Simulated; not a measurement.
Q: Coulomb parameter of the 6d shell of the bohrium ion Bh+ in the model configuration [Rn] 5f14 6d4.5 7s1.5, as a second difference U = [E(n + 0.5) + E(n - 0.5) - 2 E(n)] / (0.5)^2 with all orbitals relaxed. "Bare": the charge of the atom changes with n. "Screened": the 7s shell takes up the change at fixed total charge, which measures U(6d,6d) + U(7s,7s) - 2 U(6d,7s). Calculated with a radial shooting solver on a logarithmic mesh with Libxc functionals: scalar-relativistic Kohn-Sham, r2SCAN, spin-unpolarised, spherical densities, finite nucleus; meta-GGA in the generalised Kohn-Sham scheme; Fermi nuclear charge, rms radius 5.97 fm (estimated from 0.836 A^(1/3) + 0.57 fm). Estimate both.

A: U(bare) = 9.156 eV, U(screened by 7s) = 0.201 eV, against the Slater integral F0(6d,6d) = 11.970 eV with frozen orbitals.

Cost: 5 timed runs behind this took 0.25 to 0.26 s of wall time each (median 0.25 s), on one thread (processor not recorded).
